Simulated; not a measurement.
Species: the nobelium ion No2+. Configuration: [Rn] 5f14. All-electron calculation, Dirac Kohn-Sham, PBE, spin-unpolarised, spherical densities, finite nucleus; Fermi nuclear charge, rms radius 5.9 fm (estimated from 0.836 A^(1/3) + 0.57 fm). Program: a radial shooting solver on a logarithmic mesh with Libxc functionals.

Normalised radial functions P(r) = r R(r) (large component), r in bohr:

```
   r/bohr * 5d3/2 (the largest magnitude, 1.35, reaches the edge; | marks zero)
 0.001593                             *
 0.002142                             *
  0.00288                             *
 0.003872                             *
 0.005205                             *
 0.006943                             *
 0.009334                             *
  0.01255                             |*
  0.01687                             |*
  0.02268                             |  *
   0.0305                             |    *
  0.04068                             |      *
  0.05469                             |         *
  0.07353                             |           *
  0.09886                             |        *
   0.1329                             *
   0.1787                  *          |
   0.2383             *               |
   0.3204                       *     |
   0.4308                             |            *
   0.5792                             |                          *
   0.7787                             |                        *
    1.039                             |             *
    1.396                             |    *
    1.877                             |*
    2.524                             *
    3.394                             *
    4.563                             *
```

5d3/2: eigenvalue -170.57 eV, 2 radial nodes at r = 0.133, 0.355 bohr, <r> = 0.701 bohr, 90 % of the charge inside 1.02 bohr.

Run time: the run behind this took 0.19 s of wall time on one thread (processor not recorded).
